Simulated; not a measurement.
All-electron atom: Ac4+ in [Hg] 6p5 (the NIST ground configuration). Calculated with a radial shooting solver on a logarithmic mesh with Libxc functionals: Dirac Kohn-Sham, PBE, spin-unpolarised, spherical densities, finite nucleus; open shells fill j = l - 1/2 first; Fermi nuclear charge, rms radius 5.6697 fm.

Spin-orbit splittings of the eigenvalues, e(l+1/2) - e(l-1/2), with zeta = 2 splitting/(2l+1) and mean radii in bohr:

shell  occ.  splitting (eV)  zeta (eV)  <r> j=l-1/2  <r> j=l+1/2
2p        6            3249       2166      0.04833      0.05815
3p        6           742.0      494.6       0.1455       0.1632
3d       10           153.1      61.24       0.1410       0.1463
4p        6           190.1      126.7       0.3365       0.3723
4d       10           35.25      14.10       0.3709       0.3819
4f       14           8.878      2.537       0.3760       0.3816
5p        6           42.67      28.45       0.7476       0.8273
5d       10           6.205      2.482       0.9423       0.9714
6p        5           7.515      5.010        1.740        1.928

The calculation behind this needed 0.18 s (wall time) on one thread (processor not recorded).
